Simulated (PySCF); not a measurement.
Species: C₄H₁₂N₂Si.
SMILES with atom numbers: `[CH3:1][CH:2]([CH3:3])/[CH:4]=[N:5]\[NH:6][SiH3:7]` (hydrogens: H8, H9, H10 on C1; H11 on C2; H12, H13, H14 on C3; H15 on C4; H16 on N6; H17, H18, H19 on Si7)

Vertical excitations from PySCF (density fitting, frozen core in the response, grid level 2 and gas phase unless stated; continuum runs use non-equilibrium linear response for the excitations) on a GFN2-xTB geometry. Reference run:

```csv
settings,"S1, eV (f)","S2, eV (f)","S3, eV (f)","S4, eV (f)","S5, eV (f)","S6, eV (f)","T1, eV (Tamm–Dancoff)",mean α (au)
"PBE0/def2-SVPD, full TDDFT, 8 singlets",5.47 (0.012),5.72 (0.016),5.90 (0.349),6.36 (0.009),6.56 (0.012),6.59 (0.024),3.97,96.4
```

Task: What do these settings give: mPW1PW91/def2-SVPD, level shift 0.1 Eh, full TDDFT, 1 singlet?

Result: 
```
                                                     settings    S1, eV (f)  S2, eV (f)  S3, eV (f)  S4, eV (f)  S5, eV (f)  S6, eV (f)  T1, eV (Tamm–Dancoff)  mean α (au)
mPW1PW91/def2-SVPD, level shift 0.1 Eh, full TDDFT, 1 singlet  5.51 (0.014)           –           –           –           –           –                      –         95.8
```

S1 moves by +0.04 eV (mPW1PW91 has 25 % exact exchange, PBE0 25 % exact exchange). States are counted by energy in each run and needn't keep their character from row to row.

Task: Which orbital pairs make up S1 in each run, and how does it sit against the orbital gap?

Result: 
```tsv
settings	S1 configurations (weight)	S1 (eV)	orbital gap (eV)	S1 − gap (eV)
PBE0/def2-SVPD, full TDDFT, 8 singlets	H→L+1 0.54, H→L 0.45	5.47	6.59	-1.12
mPW1PW91/def2-SVPD, level shift 0.1 Eh, full TDDFT, 1 singlet	H→L+1 0.56, H→L 0.42	5.51	6.61	-1.10
```

 GFN2-xTB frequencies show an imaginary mode (23i cm⁻¹), so this geometry is no minimum at that level.

Shape of the structure used: `[CH3:1][CH:2]([CH3:3])/[CH:4]=[N:5]\[NH:6][SiH3:7]`: C1–C2–C4–N5 147°, C4–N5–N6–Si7 -176°.

One conformer stands for the species.

Wall time of the runs with 19 atoms in the input: TDDFT mPW1PW91/def2-SVPD, 29 s on one thread of Arm Neoverse V2; TDDFT PBE0/def2-SVPD, 46 s on one thread of Arm Neoverse V1. The times give a sense of scale, and aren't a controlled comparison. The hosts were shared, so the times are rough.
